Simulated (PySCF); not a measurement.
C3H7O, charge -1, singlet, geometry from GFN2-xTB (a state made from the parent by changing its charge); MP2/6-31G in PySCF.

Starting point, a job that works:

PySCF was given this input:
```python
from pyscf import gto, scf, mp

mol = gto.M(
    atom='''
C    -1.127565   -0.862546   -0.007794
C    -0.074374    0.295099   -0.236545
C     1.339935   -0.412867   -0.222631
O    -0.186799    1.301155    0.577998
H    -0.989412   -1.287286    0.986281
H    -1.026489   -1.655066   -0.754212
H    -2.133172   -0.447923   -0.065371
H    -0.223500    0.578761   -1.355591
H     1.527671   -0.828570    0.767128
H     1.399438   -1.212963   -0.965429
H     2.111883    0.325699   -0.434973
''',
    basis='6-31g',
    charge=-1,
    spin=0,
    verbose=4,
)

mf = scf.RHF(mol)
mf.kernel()

pt = mp.MP2(mf)
pt.kernel()
print('E(MP2) = %.10f' % pt.e_tot)
mf.analyze()
```

It converges to -192.80132 Eh.

Edit:
```diff
     atom='''
-C    -1.127565   -0.862546   -0.007794
-C    -0.074374    0.295099   -0.236545
-C     1.339935   -0.412867   -0.222631
-O    -0.186799    1.301155    0.577998
-H    -0.989412   -1.287286    0.986281
-H    -1.026489   -1.655066   -0.754212
-H    -2.133172   -0.447923   -0.065371
-H    -0.223500    0.578761   -1.355591
-H     1.527671   -0.828570    0.767128
-H     1.399438   -1.212963   -0.965429
-H     2.111883    0.325699   -0.434973
+C    -1.12756485   -0.86254640   -0.00779438
+C    -0.07437412    0.29509857   -0.23654507
+C     1.33993498   -0.41286726   -0.22263065
+O    -0.18679928    1.30115493    0.57799842
+H    -0.98941245   -1.28728552    0.98628130
+H    -1.02648925   -1.65506640   -0.75421189
+H    -2.13317199   -0.44792335   -0.06537123
+H    -0.22350034    0.57876120   -1.35559147
+H     1.52767070   -0.82857028    0.76712799
+H     1.39943842   -1.21296341   -0.96542862
 ''',
```

What happens when this is run?

The line of atom 11 (H) was lost. The program stops before any SCF cycle: `RuntimeError: Electron number 33 and spin 0 are not consistent`.

Edit:
```diff
 mf = scf.RHF(mol)
+mf.max_cycle = 2
 mf.kernel()
```

What happens when this is run?

max_cycle is too small for the SCF. The run doesn't converge: `SCF not converged.`.

Edit:
```diff
 mf = scf.RHF(mol)
+mf.max_cycles = 200
+mf.conv_tol = 1e-2
 mf.kernel()
```

What happens when this is run?

mf.max_cycles is no attribute (max_cycle is), and conv_tol is loose. The run ends without an error, but with the wrong result: -192.80149 Eh against -192.80132 Eh for the correct input (-0.108 kcal/mol). Signs: MP2 correlation energy -0.4107 Eh in place of -0.4105 Eh.

Edit:
```diff
     atom='''
-C    -1.127565   -0.862546   -0.007794
-C    -0.074374    0.295099   -0.236545
-C     1.339935   -0.412867   -0.222631
-O    -0.186799    1.301155    0.577998
-H    -0.989412   -1.287286    0.986281
-H    -1.026489   -1.655066   -0.754212
-H    -2.133172   -0.447923   -0.065371
-H    -0.223500    0.578761   -1.355591
-H     1.527671   -0.828570    0.767128
-H     1.399438   -1.212963   -0.965429
-H     2.111883    0.325699   -0.434973
+C    -1.12756485   -0.86254640   -0.00779438
+Cc    -0.07437412    0.29509857   -0.23654507
+C     1.33993498   -0.41286726   -0.22263065
+O    -0.18679928    1.30115493    0.57799842
+H    -0.98941245   -1.28728552    0.98628130
+H    -1.02648925   -1.65506640   -0.75421189
+H    -2.13317199   -0.44792335   -0.06537123
+H    -0.22350034    0.57876120   -1.35559147
+H     1.52767070   -0.82857028    0.76712799
+H     1.39943842   -1.21296341   -0.96542862
+H     2.11188314    0.32569888   -0.43497280
 ''',
```

What happens when this is run?

The element symbol of atom 2 was typed as Cc. The program stops before any SCF cycle: `RuntimeError: Unsupported atom symbol CC`.
